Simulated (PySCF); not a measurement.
## What settings do to a single point of [Ra(H2O)3]2+

The sound run of [Ra(H2O)3]2+ (singlet) uses PySCF 2.14.0, RKS PBE, Ra CRENBL with ECP78, O def2-SVP, H def2-SVP; non-relativistic Hamiltonian with scalar-relativistic core potentials where named; density fitting; no spin-orbit coupling, grid (50, 194), threshold 1e-8 Eh and 55 cycles, at the relaxed geometry:

```xyz
10

Ra    0.0000    0.0000    0.0000
O     2.7401    0.0000    0.0000
H     3.3541    0.6744    0.3638
H     3.3541   -0.6744   -0.3638
O    -1.3700    2.3730    0.0000
H    -2.2610    2.5675    0.3638
H    -1.0930    3.2419   -0.3638
O    -1.3701   -2.3730    0.0000
H    -1.0930   -3.2419    0.3638
H    -2.2611   -2.5675   -0.3638
```

There Ra1 has a Mulliken charge of 1.50 e and the dipole about the centre of mass is 0.00 D. Each run below changes one thing and starts from free metal ions and neutral atoms unless it says otherwise; with 55 cycles, smearing, a level shift and second-order steps follow where DIIS fails, and their cycles count. Energy shifts count from the sound run.

```csv
change,outcome,cycles,energy shift (eV),largest force component (eV/Å),charge on Ra1 (e),dipole about the centre of mass (D)
"charge changed by +4, spin kept, limit 94 cycles",not converged,94,–,–,–,–
threshold 0.0001,converged,6,0.0000,0.02,1.50,0.00
```

Q: One further run converged with energy shift (eV) 1.99, largest force component (eV/Å) 3.73, charge on Ra1 (e) 1.56, dipole about the centre of mass (D) 0.00. Which change was it?
A. all coordinates × 1.12
B. grid (10, 14)
C. start from a density of up to 30 smeared cycles (not counted)

A: A.

Q: And the other changes listed?

A: 
```
                                                       change    outcome  cycles  energy shift (eV)  largest force component (eV/Å)  charge on Ra1 (e)  dipole about the centre of mass (D)
start from a density of up to 30 smeared cycles (not counted)  converged       6             0.0000                            0.02               1.50                                 0.00
                                                grid (10, 14)  converged       8              -2.61                            5.62               1.45                                 0.05
```

Unsound on purpose, so not properties of the compound: grid (10, 14).

Forces carry noise of the integration grid, about 0.01 to 0.03 eV/Å.

A frequency check found unstable modes (1, the lowest at -23 cm⁻¹), so the relaxed geometry is a saddle point, or these are noise.

Time and hardware: 7 timed runs behind this (inputs of 10 atoms; 1 unconverged or failed) lasted 3.8 s to 2.8 min of wall time each (median 6.1 s), on 2 threads of Arm Neoverse N1. The hosts were shared with other jobs.
